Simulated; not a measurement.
No+, 101 electrons, occupied as [Rn] 5f14 7s1. Method: Dirac Kohn-Sham, BLYP, spin-unpolarised, spherical densities, point nucleus; computed with a radial shooting solver on a logarithmic mesh with Libxc functionals.

Normalised radial functions P(r) = r R(r) (large component), r in bohr:

r,6s1/2,7s1/2
0.0007957,0.0858,0.0264
0.001087,0.1014,0.0312
0.001497,0.1183,0.0364
0.002062,0.1347,0.0414
0.002816,0.1475,0.0454
0.003879,0.1533,0.0471
0.005341,0.1452,0.0447
0.007356,0.1154,0.0355
0.01005,0.0585,0.0180
0.01384,-0.0298,-0.0092
0.01906,-0.1340,-0.0412
0.02604,-0.2120,-0.0652
0.03585,-0.2036,-0.0626
0.04938,-0.0540,-0.0165
0.068,0.1884,0.0581
0.0929,0.3117,0.0958
0.1279,0.0961,0.0289
0.1762,-0.3261,-0.1008
0.2407,-0.3657,-0.1106
0.3315,0.2136,0.0698
0.4565,0.6122,0.1838
0.6286,0.0437,-0.0096
0.8588,-0.8439,-0.2646
1.183,-1.0822,-0.2114
1.629,-0.6748,0.1527
2.225,-0.2461,0.5085
3.064,-0.0478,0.6232
4.22,-0.0043,0.4634
5.811,-0.0001,0.2120
7.939,0.0000,0.0560
10.93,0.0000,0.0068

6s1/2: eigenvalue -70.471 eV, 5 radial nodes at r = 0.0125, 0.0532, 0.138, 0.300, 0.638 bohr, <r> = 1.21 bohr, 90 % of the charge inside 1.72 bohr. 7s1/2: eigenvalue -9.897 eV, 6 radial nodes at r = 0.0125, 0.0532, 0.137, 0.299, 0.622, 1.45 bohr, <r> = 3.40 bohr, 90 % of the charge inside 4.96 bohr.

The calculation behind this needed 0.21 s of wall time on one thread (processor not recorded).
